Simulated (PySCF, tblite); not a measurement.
Isomers of C3H8OSSi2, one GFN2-xTB conformer each. Single-point energies are computed at PBE0/pcSseg-1 (PySCF, gas phase, no added dispersion term), electronic only.

```
                  SMILES  GFN2-xTB relative energy (kJ/mol)
   C=C(C=O)[SiH2]S[SiH3]                                0.0
   O=C/C=C/[SiH2]S[SiH3]                               15.4
O=C[C@H]1[SiH2]CS[SiH2]1                               17.6
```

Conformers: `[CH2:1]=[C:2]([CH:3]=[O:4])[SiH2:5][S:6][SiH3:7]` with C1–C2–C3–O4 180°, C1–C2–Si5–S6 0°, C2–Si5–S6–Si7 180°; `[O:1]=[CH:2]/[CH:3]=[CH:4]/[SiH2:5][S:6][SiH3:7]` with O1–C2–C3–C4 180°, C3–C4–Si5–S6 177°, C4–Si5–S6–Si7 180°; `[O:1]=[CH:2][C@H:3]1[SiH2:4][CH2:5][S:6][SiH2:7]1` with O1–C2–C3–Si4 -54°, C2–C3–Si4–C5 159°, C3–Si4–C5–S6 -34°, Si4–C5–S6–Si7 13°, C5–S6–Si7–C3 13°.

Q: What does PBE0/pcSseg-1 give for the same structures?

A: 
```json
{"SMILES": "O=C[C@H]1[SiH2]CS[SiH2]1", "PBE0/pcSseg-1 E (Eh)": "-1170.89110", "PBE0/pcSseg-1 (kJ/mol)": "0.0", "GFN2-xTB (kJ/mol)": "17.6", "point group": "C1"}
{"SMILES": "C=C(C=O)[SiH2]S[SiH3]", "PBE0/pcSseg-1 E (Eh)": "-1170.87803", "PBE0/pcSseg-1 (kJ/mol)": "34.3", "GFN2-xTB (kJ/mol)": "0.0", "point group": "Cs"}
{"SMILES": "O=C/C=C/[SiH2]S[SiH3]", "PBE0/pcSseg-1 E (Eh)": "-1170.87403", "PBE0/pcSseg-1 (kJ/mol)": "44.8", "GFN2-xTB (kJ/mol)": "15.4", "point group": "near Cs"}
```

GFN2-xTB puts C=C(C=O)[SiH2]S[SiH3] lowest instead; measured from each level's own lowest isomer, the values differ by up to 34.3 kJ/mol (C=C(C=O)[SiH2]S[SiH3]: 0.0 against 34.3). As drawn, the highest has a C=C bond outside aromatic rings, which the lowest lacks.

Q: Which frontier levels, dipoles and rotational constants go with these structures?

A: 
| SMILES | HOMO (eV, PBE0/pcSseg-1) | LUMO (eV) | dipole (D) | A, B, C (MHz) |
| --- | --- | --- | --- | --- |
| O=C[C@H]1[SiH2]CS[SiH2]1 | -6.97 | -1.05 | 2.77 | 2363, 1211, 886.8 |
| C=C(C=O)[SiH2]S[SiH3] | -7.31 | -2.22 | 1.65 | 3512, 696.4, 589.1 |
| O=C/C=C/[SiH2]S[SiH3] | -7.56 | -2.33 | 3.46 | 8148, 420.8, 403.9 |

Q: What happens when harmonic zero-point energies from GFN2-xTB frequencies are added?

A: 
```
                  SMILES  ZPE (kJ/mol)  electronic (kJ/mol)  with ZPE (kJ/mol)
O=C[C@H]1[SiH2]CS[SiH2]1         254.6                  0.0                0.0
   C=C(C=O)[SiH2]S[SiH3]         244.0                 34.3               23.7
   O=C/C=C/[SiH2]S[SiH3]         243.6                 44.8               33.7
```

The zero-point energies span 11.0 kJ/mol. The order is unchanged.

Q: As an exercise, what shares would exp(−E/RT) give at 1000 K from these electronic energies alone (no entropy, no degeneracies)?

A: RT = 8.314 kJ/mol: O=C[C@H]1[SiH2]CS[SiH2]1 98.0 %, C=C(C=O)[SiH2]S[SiH3] 1.6 %, O=C/C=C/[SiH2]S[SiH3] 0.4 %.

Wall time of the runs with 15 atoms in the input: PBE0/pcSseg-1 NMR shielding in PySCF (3 runs), 48 s to 1.8 min each. They ran on one thread of Arm Neoverse N1 or Intel Xeon at 2.5 GHz. Each time covers all that its run computed. The hosts were shared, so the times are rough.
